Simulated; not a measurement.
An input meant for (ClInSe)3 ring (In3Se3Cl3) (charge 0, singlet; atoms displaced at random, 0.03 Å in each coordinate).

```yaml
crystal:
  periodic: [false, false, false]
  atoms:
    - {symbol: In, position_ang: [-4.213532, 0.375449, -0.560214]}
    - {symbol: Cl, position_ang: [-8.620594, 0.776412, -1.140836]}
    - {symbol: Se, position_ang: [-2.582743, -3.478982, -2.935824]}
    - {symbol: In, position_ang: [2.104611, -3.172980, -1.844438]}
    - {symbol: Cl, position_ang: [4.371613, -6.715736, -3.734650]}
    - {symbol: Se, position_ang: [5.083150, -0.468455, 0.657016]}
    - {symbol: In, position_ang: [2.112568, 2.879148, 2.345933]}
    - {symbol: Cl, position_ang: [4.354173, 5.832879, 4.980202]}
    - {symbol: Se, position_ang: [-2.572234, 3.887942, 2.184141]}
basis:
  gaussian: {orbitals: def2-SVPD, final_grid: {core_spheres: 8, valence_spheres: 7, degree: 23}}
hamiltonian: {xc: {name: PBE0-DH}}
scf: {lower_state_search: off}
output: {forces: true}
```

```sh
$ dft run in.yaml --threads 2 --pin off --events-out ev --progress --plain --max-ram 31744MiB --backend cuda --devices 0, --max-vram 18GiB
```

Output, abridged:

```
Functional definition: PBE0-DH
3186 factors; integrals over basis functions are off by at most 2.4e-4 eV
mean field evaluation 1: about -249020.2221 eV, gradient 4.0e1 eV
mean field evaluation 2: about -249020.2289 eV, gradient 4.0e1 eV
mean field evaluation 4: about -249023.5651 eV, gradient 2.5e1 eV
mean field evaluation 8: about -249023.5655 eV, gradient 2.5e1 eV
mean field evaluation 16: about -249031.5309 eV, gradient 7.1e-1 eV
mean field evaluation 32: about -249032.0035 eV, gradient 2.6e-1 eV
mean field -249032.02698707 eV, -9151.7581918042 hartree, gradient 2.9e-6 eV, S^2 0.000000; 0 other end points of the search recorded, 0 dependent functions left out; unrestricted orbitals would lower it
54 core orbitals not correlated: weight in the atoms' cores, before any rotation towards them, 1.000 or more for the frozen orbitals, at most 0.000 for the correlated occupied ones
reference -249032.02704770 eV, -9151.7581940323 hartree; 54, 54 occupied and 192, 192 virtual orbitals, 3186 factors
second order -52.23303836 eV of doubles, -0.00000000 eV of singles
Total energy: -249038.55617749 eV, -9151.9981351267 hartree
Atom 0 at    -4.213532     0.375449    -0.560214 Å, force    -0.017982    -0.130133    -0.087913 eV/Å
Atom 1 at    -8.620594     0.776412    -1.140836 Å, force     0.103869     0.019408     0.030960 eV/Å
Atom 2 at    -2.582743    -3.478982    -2.935824 Å, force     0.350235     0.471879     0.390863 eV/Å
Atom 3 at     2.104611    -3.172980    -1.844438 Å, force    -0.041207    -0.264631    -0.175365 eV/Å
Atom 4 at     4.371613    -6.715736    -3.734650 Å, force    -0.156374     0.227260     0.121315 eV/Å
Atom 5 at     5.083150    -0.468455     0.657016 Å, force    -0.438336     0.136698    -0.005034 eV/Å
Atom 6 at     2.112568     2.879148     2.345933 Å, force     0.003590     0.027162     0.033443 eV/Å
Atom 7 at     4.354173     5.832879     4.980202 Å, force    -0.043215    -0.097392    -0.078223 eV/Å
Atom 8 at    -2.572234     3.887942     2.184141 Å, force     0.239419    -0.390250    -0.230047 eV/Å
Dipole moment:     0.065035     2.191927     1.392500 e Å
Checks for a lower state left out: starts, cluster_reference, orbital_swaps, neighbouring_geometries, increment
```

**Question.** Something in this input is off. What?

**Answer.** The coordinates are in bohr but typed as ångström. Self-consistency was reached. The result belongs to that input, not to the species as meant. The restricted singlet is unstable: a solution with broken spin symmetry lies lower.

Run time: the calculation behind this (9 atoms in its input) took 14 s of wall time on one NVIDIA H100 GPU, with 2 threads of AMD EPYC 7R13. The host and GPU were shared with other jobs. The program was a development build.
